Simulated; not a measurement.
Series: bare boron clusters. Isolated molecules, 0 K electronic values unless said otherwise. Each species was relaxed from one start; no search for lower structures was made at this level. Multiplicities of some members were assumed. Strings in code marks are SMILES.

The HOMO from two functionals at the same geometries (PBE0-D3(BJ)/def2-SVP), both: PBE-D3(BJ)/def2-SVPD and CAM-B3LYP-D3(BJ)/def2-SVPD.

```json
[
 {"species": "B7+ (capped hexagon)", "PBE-D3(BJ)/def2-SVPD (eV)": "-12.18", "CAM-B3LYP-D3(BJ)/def2-SVPD (eV)": "-14.34"},
 {"species": "B9- wheel", "PBE-D3(BJ)/def2-SVPD (eV)": "-1.09", "CAM-B3LYP-D3(BJ)/def2-SVPD (eV)": "-2.75"},
 {"species": "B12 (quasi-planar)", "PBE-D3(BJ)/def2-SVPD (eV)": "-6.42", "CAM-B3LYP-D3(BJ)/def2-SVPD (eV)": "-8.41"},
 {"species": "B19- (B6 wheel inside B13)", "PBE-D3(BJ)/def2-SVPD (eV)": "-2.55", "CAM-B3LYP-D3(BJ)/def2-SVPD (eV)": "-4.09"},
 {"species": "B20 double ring", "PBE-D3(BJ)/def2-SVPD (eV)": "-5.35", "CAM-B3LYP-D3(BJ)/def2-SVPD (eV)": "-6.97"},
 {"species": "B24 double ring", "PBE-D3(BJ)/def2-SVPD (eV)": "-5.65", "CAM-B3LYP-D3(BJ)/def2-SVPD (eV)": "-6.80"},
 {"species": "B36 (hexagon with a central hole)", "PBE-D3(BJ)/def2-SVPD (eV)": "-5.64", "CAM-B3LYP-D3(BJ)/def2-SVPD (eV)": "-6.76"}
]
```

Over these rows, drawn at random from the members with no instability flagged (it was tested for open shells, ions and some series alone), PBE minus CAM-B3LYP-D3(BJ): mean +1.61 eV, from +1.12 eV to +2.16 eV.
